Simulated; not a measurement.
Lr14+, configuration [Hg] 5f8 6p1.

All-electron calculation, scalar-relativistic Kohn-Sham, BLYP, spin-polarised, spherical densities, finite nucleus; open shells are filled with parallel spins first (spin-orbit coupling, left out, can overturn this in heavy ions); Fermi nuclear charge, rms radius 5.95 fm (estimated from 0.836 A^(1/3) + 0.57 fm). Program: a radial shooting solver on a logarithmic mesh with Libxc functionals.

Energy parts (Ry):
total: -74868.3509
kinetic: 93098.7886
electron-nucleus: -192406.7416
Hartree: 25585.4163
exchange-correlation: -1145.8142

Orbitals (lengths in bohr, moments of r in powers of bohr):
| orbital | occ. | eigenvalue (Ry) | <r^4> |
|---|---|---|---|
| 1s up | 1 | -11321.16 | 1.044e-07 |
| 1s down | 1 | -11321.15 | 1.044e-07 |
| 2s up | 1 | -2231.351 | 0.00001344 |
| 2s down | 1 | -2231.344 | 0.00001344 |
| 2p up | 3 | -1771.717 | 0.00001403 |
| 2p down | 3 | -1771.708 | 0.00001403 |
| 3s up | 1 | -597.7965 | 0.0004732 |
| 3s down | 1 | -597.6917 | 0.0004731 |
| 3p up | 3 | -473.3465 | 0.0006255 |
| 3p down | 3 | -473.2335 | 0.0006254 |
| 3d up | 5 | -383.7890 | 0.0004927 |
| 3d down | 5 | -383.6978 | 0.0004926 |
| 4s up | 1 | -176.3229 | 0.009042 |
| 4s down | 1 | -176.2532 | 0.009041 |
| 4p up | 3 | -135.8386 | 0.01346 |
| 4p down | 3 | -135.7796 | 0.01345 |
| 4d up | 5 | -101.7008 | 0.01643 |
| 4d down | 5 | -101.6341 | 0.01639 |
| 4f up | 7 | -67.90337 | 0.01603 |
| 4f down | 7 | -67.80084 | 0.01597 |
| 5s up | 1 | -56.20789 | 0.1392 |
| 5s down | 1 | -55.90465 | 0.1381 |
| 5p up | 3 | -42.95908 | 0.2334 |
| 5p down | 3 | -42.58950 | 0.2316 |
| 5d up | 5 | -30.84287 | 0.3963 |
| 5d down | 5 | -30.43357 | 0.3943 |
| 5f up | 7 | -19.31244 | 0.8856 |
| 5f down | 1 | -18.88506 | 0.8989 |
| 6s up | 1 | -22.54817 | 1.951 |
| 6s down | 1 | -22.15496 | 1.991 |
| 6p up | 1 | -18.34416 | 3.407 |
| 6p down | 0 | -18.00956 | 3.532 |

The highest occupied level is 6p up at -249.59 eV. Summed over all electrons, <r^2> = 21.83 bohr^2, which gives a Langevin (diamagnetic) susceptibility term of -17.3 x 10^-6 cm^3/mol. Spin moment in Bohr magnetons: 7.

Timing: the calculation behind this took 0.3 s (wall time) on one thread (processor not recorded).
